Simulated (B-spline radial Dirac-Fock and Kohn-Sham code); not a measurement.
## Electron momentum distribution of Am⁵¹⁺: Compton profiles

System: the Am⁵¹⁺ ion in the configuration [Kr] 4d8.

Input of the calculation (task.json; shells as n, l, electrons):

```json
{"items": [{
  "Z": 95,
  "q": 51,
  "cfg": [[1, 0, 2], [2, 0, 2], [2, 1, 6], [3, 0, 2], [3, 1, 6], [3, 2, 10], [4, 0, 2], [4, 1, 6], [4, 2, 8]],
  "A": 243,
  "rrms": 5.9048,
  "do": ["scatter"],
  "s": [0.0, 0.05, 0.1, 0.15, 0.2, 0.25, 0.3, 0.35, 0.4, 0.45, 0.5, 0.6, 0.7, 0.8, 0.9, 1.0, 1.1, 1.2, 1.4, 1.6, 1.8, 2.0, 2.5, 3.0, 3.5, 4.0, 5.0, 6.0],
  "pz": [0, 0.1, 0.2, 0.3, 0.4, 0.5, 0.6, 0.8, 1.0, 1.2, 1.4, 1.6, 1.8, 2.0, 2.5, 3.0, 4.0, 5.0, 7.0, 10.0, 15.0, 20.0, 30.0, 40.0, 60.0, 100.0],
  "hv_scatter": [1000, 2000, 5000, 8047.8, 10000, 17479.3, 30000, 1000000]
}]}
```

Run with: `python xray_run.py task.json out`

Method: the impulse approximation on relativistic Hartree-Fock (Dirac-Fock) wave functions, averaged over the configuration. Computed with a radial B-spline solver. pz is in atomic units of momentum; subshell profiles are per electron, for a selection of subshells; open shells are spread over both j values by their weights.

```csv
pz,J total,J 1s1/2,J 3p3/2,J 4s1/2,J 4d5/2
0,1.674,0.00706,0.0357,0.0972,0.0495
0.6,1.670,0.00706,0.0357,0.0953,0.0495
0.8,1.666,0.00706,0.0357,0.0939,0.0495
1,1.662,0.00705,0.0357,0.0920,0.0495
1.2,1.656,0.00705,0.0357,0.0899,0.0495
1.4,1.650,0.00705,0.0357,0.0874,0.0495
1.6,1.642,0.00705,0.0357,0.0846,0.0495
1.8,1.634,0.00705,0.0357,0.0815,0.0494
2,1.624,0.00705,0.0357,0.0783,0.0494
2.5,1.595,0.00705,0.0356,0.0694,0.0494
3,1.559,0.00704,0.0355,0.0600,0.0492
4,1.467,0.00703,0.0351,0.0420,0.0483
5,1.353,0.00701,0.0343,0.0277,0.0462
7,1.089,0.00697,0.0314,0.0141,0.0369
10,0.7459,0.00688,0.0239,0.0123,0.0175
15,0.4464,0.00668,0.0104,0.00551,0.00354
20,0.2909,0.00640,0.00344,0.00156,0.00288
30,0.1291,0.00570,0.00162,0.00110,0.00139
40,0.06372,0.00490,0.00133,0.000354,0.000388
60,0.02120,0.00336,0.000408,4.33e-05,3.11e-05
100,0.005116,0.00140,3.23e-05,2.93e-05,< 1e-6
```

J(0) = 1.674. The 4p3/2 subshell gives the largest part, 16 %.

Mean momentum ⟨p⟩ by subshell (a.u.): 1s1/2 119, 2s1/2 42.1, 2p1/2 54.5, 2p3/2 42.9, 3s1/2 21.0, 3p1/2 24.9, 3p3/2 21.6, 3d3/2 25.8, 3d5/2 24.8, 4s1/2 12.4, 4p1/2 14.0, 4p3/2 12.7, 4d3/2 14.4, 4d5/2 14.0.
